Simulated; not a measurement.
Program: an electronic-structure code.

Input:

```yaml
crystal:
  periodic: [false, false, false]
  atoms:
    - { symbol: In, position_ang: [-0.647418, -1.394718, -0.370217] }
    - { symbol: O, position_ang: [-2.296426, -0.302984, -0.092706] }
    - { symbol: Cl, position_ang: [0.368837, -1.552321, -2.489242] }
    - { symbol: Cl, position_ang: [0.172471, -2.690056, 1.401101] }
    - { symbol: H, position_ang: [-0.103884, 1.29241, 0.476408] }
    - { symbol: C, position_ang: [0.988502, 1.151964, 0.489512] }
    - { symbol: H, position_ang: [-2.562042, 0.137661, -0.914583] }
    - { symbol: H, position_ang: [1.457138, 2.100832, 0.78974] }
    - { symbol: H, position_ang: [1.357613, 0.879453, -0.51138] }
    - { symbol: H, position_ang: [1.265209, 0.377658, 1.221366] }
basis:
  gaussian: { orbitals: def2-SVP }
hamiltonian:
  xc: b3lyp
neb:
  order_check: false
  images: 5
  f_tol: 0.05
  max_iterations: 8
  final_atoms:
    - { symbol: In, position_ang: [0.17808355, -0.85595864, 0.04554134] }
    - { symbol: O, position_ang: [-1.99130671, 0.10305035, -0.18363733] }
    - { symbol: Cl, position_ang: [-0.31267278, -1.5104319, -2.23337056] }
    - { symbol: Cl, position_ang: [-0.28595286, -2.62258243, 1.56336942] }
    - { symbol: H, position_ang: [-2.09729648, 1.06544485, -0.21698074] }
    - { symbol: C, position_ang: [1.49425927, 0.80655814, 0.47435229] }
    - { symbol: H, position_ang: [-2.14392963, -0.22065375, -1.09315378] }
    - { symbol: H, position_ang: [1.1800045, 1.28560913, 1.41206116] }
    - { symbol: H, position_ang: [1.46155097, 1.52761736, -0.35388339] }
    - { symbol: H, position_ang: [2.51726015, 0.42124588, 0.58570059] }
  initial_path:
    images:
      - { positions_ang: [[-0.647418, -1.394718, -0.370217], [-2.296426, -0.302984, -0.092706], [0.368837, -1.552321, -2.489242], [0.172471, -2.690056, 1.401101], [-0.103884, 1.29241, 0.476408], [0.988502, 1.151964, 0.489512], [-2.562042, 0.137661, -0.914583], [1.457138, 2.100832, 0.78974], [1.357613, 0.879453, -0.51138], [1.265209, 0.377658, 1.221366]] }
      - { positions_ang: [[-0.41541169, -1.39019865, -0.30962208], [-2.09637283, -0.09905531, -0.09352665], [0.31109655, -1.74431343, -2.45087645], [0.11191957, -2.76661686, 1.44467895], [-0.23881947, 1.10720606, 0.34691994], [0.94068638, 1.0887014, 0.44990253], [-2.45133558, 0.34731622, -0.85802254], [1.14996857, 1.89681298, 0.95089949], [1.23859795, 1.13346446, -0.49660986], [1.44967055, 0.42658213, 1.01625566]] }
      - { positions_ang: [[-0.18340538, -1.3856793, -0.24902715], [-1.89631965, 0.10487339, -0.09434731], [0.25335609, -1.93630586, -2.41251089], [0.05136814, -2.84317772, 1.48825691], [-0.37375494, 0.92200211, 0.21743189], [0.89287076, 1.0254388, 0.41029306], [-2.34062916, 0.55697144, -0.80146208], [0.84279914, 1.69279395, 1.11205897], [1.11958291, 1.38747592, -0.48183973], [1.6341321, 0.47550627, 0.81114533]] }
      - { positions_ang: [[0.04860093, -1.38115994, -0.18843223], [-1.69626648, 0.30880208, -0.09516796], [0.19561564, -2.1282983, -2.37414534], [-0.0091833, -2.91973858, 1.53183486], [-0.50869041, 0.73679817, 0.08794383], [0.84505514, 0.9621762, 0.3706836], [-2.22992274, 0.76662666, -0.74490161], [0.53562972, 1.48877493, 1.27321846], [1.00056786, 1.64148738, -0.46706959], [1.81859365, 0.5244304, 0.60603499]] }
      - { positions_ang: [[0.0917618, -1.20609284, -0.11044104], [-1.79461322, 0.24021817, -0.12465775], [0.02618616, -1.92234283, -2.32722041], [-0.10143982, -2.82068653, 1.54234638], [-1.03822577, 0.84634706, -0.01369769], [1.06145652, 0.91030351, 0.40523983], [-2.20125837, 0.43753319, -0.86098567], [0.75042131, 1.421053, 1.31949936], [1.1542289, 1.60353071, -0.42934086], [2.05148249, 0.49003556, 0.59925686]] }
      - { positions_ang: [[0.13492267, -1.03102574, -0.03244985], [-1.89295996, 0.17163426, -0.15414754], [-0.14324331, -1.71638736, -2.28029549], [-0.19369634, -2.72163448, 1.5528579], [-1.56776112, 0.95589596, -0.11533922], [1.27785789, 0.85843082, 0.43979606], [-2.172594, 0.10843972, -0.97706973], [0.96521291, 1.35333107, 1.36578026], [1.30788993, 1.56557404, -0.39161213], [2.28437132, 0.45564072, 0.59247872]] }
      - { positions_ang: [[0.17808355, -0.85595864, 0.04554134], [-1.99130671, 0.10305035, -0.18363733], [-0.31267278, -1.5104319, -2.23337056], [-0.28595286, -2.62258243, 1.56336942], [-2.09729648, 1.06544485, -0.21698074], [1.49425927, 0.80655814, 0.47435229], [-2.14392963, -0.22065375, -1.09315378], [1.1800045, 1.28560913, 1.41206116], [1.46155097, 1.52761736, -0.35388339], [2.51726015, 0.42124588, 0.58570059]] }
  spring: -5.0
```

Command:

```bash
$ dft run input.yaml --threads 2 --pin off --max-ram 3072MiB --backend cpu --events-out ev --progress --plain --runs-dir out
```

Problem. What happens when this is run?

Solution. The input was rejected before any iteration.

```
Error: invalid value for `neb.spring`: must be finite and > 0; got -5 eV/Å²
```

Timing: the B3LYP/def2-SVP path search behind this (10 atoms in its input) lasted 0.03 s of wall time on 2 threads of AMD EPYC 7B13 (Zen 3). The host was shared with other jobs. The program was a development build.
